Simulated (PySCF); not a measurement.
Delta-SCF ions had no search for a lower state. 

Cartesian coordinates (Å):
SMILES: C[N](C)[In]([SH])[N](C)C
```xyz
21

C      3.1020    -0.0549    -0.4901
N      1.8281     0.2506     0.0999
C      1.8962     1.2076     1.1679
In     0.1427    -0.7109    -0.4713
S      0.4060    -2.6122    -1.9251
N     -1.7253    -0.1701     0.0983
C     -2.0537     1.0961     0.6900
C     -2.8591    -1.0259    -0.1082
H      3.8177    -0.4768     0.2469
H      3.5849     0.8466    -0.9222
H      3.0004    -0.7891    -1.3047
H      0.9065     1.3882     1.6140
H      2.5636     0.8707     1.9895
H      2.2870     2.1894     0.8259
H     -0.8867    -2.5743    -2.3175
H     -2.7868     1.6641     0.0786
H     -2.5027     0.9855     1.7000
H     -1.1644     1.7356     0.7968
H     -3.3808    -1.2648     0.8427
H     -3.6170    -0.5694    -0.7800
H     -2.5584    -1.9859    -0.5570
```
Charge 0, spin multiplicity 1.

Problem. Estimate the vertical ionisation energy (Delta-SCF), S1 oscillator strength and HOMO–LUMO gap that ωB97X-D3(BJ)/def2-TZVP // PBE0-D3(BJ)/def2-SVP (PySCF) returns for this input.

Solution. 
```yaml
vertical ionisation energy (Delta-SCF): 7.83 eV
S1 oscillator strength: 0.003
HOMO–LUMO gap: 9.24 eV
```
